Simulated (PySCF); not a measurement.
Constitutional and geometric isomers with formula C3H7N. Isolated molecules, 0 K electronic values unless said otherwise. One relaxed conformer stands for each flexible species; it need not be the lowest. Strings in code marks are SMILES.

These are PBE-D3(BJ)/def2-TZVP // PBE0-D4/def2-TZVP run with PySCF values and carry that method's errors. Delta-SCF ions had no search for a lower state. Excitations are Tamm–Dancoff values on a coarser integration grid. The basis has no diffuse functions, so Rydberg states are missing or too high.

| species | HOMO (eV) | T1 excitation (TDA) (eV) | vertical ionisation energy (Delta-SCF) (eV) |
|---|---|---|---|
| `C1C(N)C1` | -5.43 | 5.74 | 8.97 |
| `C=NCC` (C–N–C–C torsion 122°) | -5.84 | 3.97 | 9.46 |
| `C/N=C\C` | -5.43 | 3.92 | 8.99 |
| `C(NC)=C` (C–C–N–C torsion 152°) | -4.62 | 3.93 | 7.84 |
| `C(/N)=C\C` | -4.56 | 4.05 | 7.82 |
| `C/C=C\N` | -4.59 | 4.12 | 7.86 |
